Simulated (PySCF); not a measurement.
Geometry:
```csv
atom,x (Å),y (Å),z (Å)
C1,-2.346,0.607,0.369
C2,-0.931,0.284,0.684
C3,-0.027,-0.075,-0.231
C4,1.304,-0.374,0.081
C5,2.463,-0.630,0.332
C6,3.757,-0.922,0.622
N7,4.853,-1.171,0.870
H8,-2.575,1.625,0.687
H9,-2.548,0.514,-0.695
H10,-3.013,-0.059,0.916
H11,-0.643,0.353,1.725
H12,-0.292,-0.154,-1.278
```

Theoretical values (PySCF 2.14): coordinates at the GFN2-xTB level, shieldings: GIAO PBE0/pcSseg-1. Non-relativistic, one conformer, gas phase, equivalent nuclei averaged.

Chemical shifts δ = σref − σ; TMS for ¹³C (σ = 186.93 ppm) and ¹H (σ = 31.72 ppm); ¹⁵N (σ = 267.73 ppm) vs NH3, all at this level.

```
    atoms  nucleus  count  δ (ppm)
       C5      ¹³C      1     73.8
H8/H9/H10       ¹H      3        ?
       C2      ¹³C      1    163.9
      H12       ¹H      1     5.82
       C6      ¹³C      1    111.8
      H11       ¹H      1        ?
       C1      ¹³C      1        ?
       C3      ¹³C      1    113.2
       C4      ¹³C      1     84.3
       N7      ¹⁵N      1    315.9
```

Question: Fill in the missing shifts.

Answer: 
- C1: 24.0 ppm, allylic methyl carbon; a saturated carbon with 1 carbon neighbour and no heteroatom attached
- H11: 7.08 ppm, hydrogen on an alkene CH; a vinylic proton, deshielded by the sp2 carbon and the C=C anisotropy
- H8/H9/H10: 2.12 ppm, hydrogen on an allylic methyl carbon; allylic position

Shifts are as computed. Against solution values, carbons near 30 ppm lie about +3 ppm off and those near 130 ppm about +5 ppm. Of 1211 compounds with measured shifts, 218 miss one by over three times the rms of a fit or turn the order of signals round; such compounds aren't used in these exercises. Experimental scales use liquid or dissolved standards, which lie at an offset from isolated NH3 (liquid NH3: subtract about 20 ppm). Unscaled 15N shifts of sp2 nitrogen come out 20 to 40 ppm too high even then.

Time and hardware: the PBE0/pcSseg-1 NMR shielding run behind this (12 atoms in its input) took 30 s of wall time on one thread of Intel Xeon at 2.5 GHz, with a peak memory of 0.8 GiB. The host was shared with other jobs.
